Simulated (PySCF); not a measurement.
Gas-phase reaction: Br₂ + 2 C₂F₅ → 2 CF₃Br + C₂F₄

Computed with PySCF and rigid-rotor harmonic-oscillator thermochemistry at 1 bar. † marks an energy on the PBE0/def2-TZVP geometry and frequencies. MP2 freezes the core. Open shells (unrestricted): C₂F₅ (multiplicity 2); the rest are closed-shell singlets. B3LYP is the form with VWN-RPA correlation. Br: all electrons, no relativistic terms. C₂F₅: computed as isolated molecules; such fragments, hydroxides, amides, oligomers or adducts are transient or little studied in the gas. MP2 isn't extrapolated to the basis-set limit.

```csv
level,"ΔH°(298 K), kJ"
B3LYP/def2-TZVP†,-196
BLYP/def2-TZVP†,-205
HF/def2-TZVP†,?
M06-2X/def2-TZVP†,?
MP2/def2-SVP†,-208
PBE/def2-TZVP†,-213
PBE0/def2-QZVP†,-192
PBE0/def2-SVP†,?
r2SCAN/def2-TZVP†,?
ωB97M-V/def2-TZVP†,-217
```

Problem. What belongs in the gaps?

Solution. 
- HF/def2-TZVP†, ΔH°(298 K), kJ: -76
- M06-2X/def2-TZVP†, ΔH°(298 K), kJ: -204
- PBE0/def2-SVP†, ΔH°(298 K), kJ: -191
- r2SCAN/def2-TZVP†, ΔH°(298 K), kJ: -187
